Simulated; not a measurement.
Kinetic energies: the exact non-interacting value of the Kohn-Sham orbitals and orbital-free approximations, as 100 (|E| - |E exact|)/|E exact|, negative where the magnitude is too small. Species: Ba2+ [Xe]; Rf2+ [Rn] 5f14 7s2; Re2+ [Xe] 4f14 5d5; Ne [Ne]. Calculated with a radial shooting solver on a logarithmic mesh with Libxc functionals: non-relativistic Kohn-Sham, r2SCAN, spin-polarised, spherical densities, point nucleus; meta-GGA in the generalised Kohn-Sham scheme. Every spin shell is full or empty, so the densities are truly spherical. Functionals are evaluated on that one density, not self-consistently.

functional          Ba2+     Rf2+     Re2+       Ne
exact (hartree)  7883.13  34335.2  15784.0  128.640
Thomas-Fermi       -5.14    -4.22    -4.74    -8.48
von Weizsacker    -59.93   -67.59   -63.78   -29.70
TF + vW/9          -0.69    -0.62    -0.72    -0.67
TF + vW/5          +2.87    +2.26    +2.50    +5.58
LC94               +0.05    +0.05    -0.01    -0.10
APBEK              +0.09    +0.06    +0.02    +0.04
revAPBEK           +0.26    +0.18    +0.17    +0.51
Thakkar            -0.63    -0.83    -0.78    -0.14
Pearson            -0.91    -0.75    -0.88    -2.48
LKT               +18.37   +14.44   +16.31   +36.69
PG1               +14.40   +11.23   +12.72   +30.17
DePristo-Kress     -0.13    -0.19    -0.22    -0.35
Ernzerhof          -0.43    -0.44    -0.50    +0.23

Timing: 4 timed runs behind this took 0.12 to 0.37 s of wall time each, on one thread (processor not recorded).
